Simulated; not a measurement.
Reaction (substitution at a C–Si bond): `O[SiH2]C[TeH]` + CH₃NH₂ → `CNC[TeH]` + `O[SiH3]`

Computed with an electronic-structure code on PBE0-D4/def2-TZVP structures; ΔE is electronic, products minus reactants. CCSD(T)/CBS is the MP2 limit (def2-TZVPP, def2-QZVPP) plus CCSD(T) − MP2 in def2-TZVPP, frozen cores. def2 core potentials past Kr. For Te outer-core shells are correlated without core-valence functions, which leaves a few kJ/mol of doubt a bond. Each species was taken in one conformer, which may not be the lowest.

```tsv
species	CCSD(T)/CBS(def2) energy (Eh)
`O[SiH2]C[TeH]`	-673.68870
CH₃NH₂	-95.75281
`CNC[TeH]`	-402.71893
`O[SiH3]`	-366.69042
```

Question: Work out ΔE.

Answer: ΔE = (-402.71893) + (-366.69042) − (-673.68870) − (-95.75281) = 0.03216 Eh = +0.88 eV.

Largest T1 diagnostic among the species: 0.011.

In def2-TZVPP, CCSD(T) changes the Hartree–Fock value by +0.10 eV (the triples alone add +0.01 eV) and MP2 changes it by +0.13 eV. The D4 term adds +0.05 eV with B3LYP and +0.02 eV with PBE0; it sums over pairs of atoms, weighted by their polarisabilities, and B3LYP, whose exchange is more repulsive, gets the larger term.

B3LYP here is the variant with VWN-RPA as its local correlation; programs differ in this.

Wall-clock times of runs on species here (6 to 11 atoms): PBE0-D4/def2-TZVPP single point (4 runs), 1 to 2.8 s each; CCSD(T)/def2-TZVPP single point (4 runs), 5.5 s to 3.4 min each. They ran on 2 to 4 threads of Arm Neoverse V2 (where recorded). Some hosts were shared, and the program was a development build.
